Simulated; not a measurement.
Kinetic energies: the exact non-interacting value of the Kohn-Sham orbitals and orbital-free approximations, as 100 (|E| - |E exact|)/|E exact|, negative where the magnitude is too small. Species: Mc [Rn] 5f14 6d10 7s2 7p3; Eu+ [Xe] 4f7 6s1; Cn [Rn] 5f14 6d10 7s2. All-electron calculation, non-relativistic Kohn-Sham, exchange-only B88, spin-polarised, spherical densities, point nucleus. Program: a radial shooting solver on a logarithmic mesh with Libxc functionals. Every spin shell is full or empty, so the densities are truly spherical. Functionals are evaluated on that one density, not self-consistently.

functional,Mc,Eu+,Cn
exact (hartree),43584.2,10423.8,40937.9
Thomas-Fermi,-4.10,-5.02,-4.13
von Weizsacker,-68.68,-61.51,-68.40
TF + vW,+27.22,+33.48,+27.46
TF + vW/9,-0.62,-0.74,-0.62
APBEK,+0.05,+0.03,+0.05
Thakkar,-0.88,-0.73,-0.86
LKT,+13.89,+17.47,+14.03
Ernzerhof,-0.45,-0.50,-0.45

Run times: 3 timed runs behind this needed 0.37 to 0.54 s of wall time each, on one thread (processor not recorded).
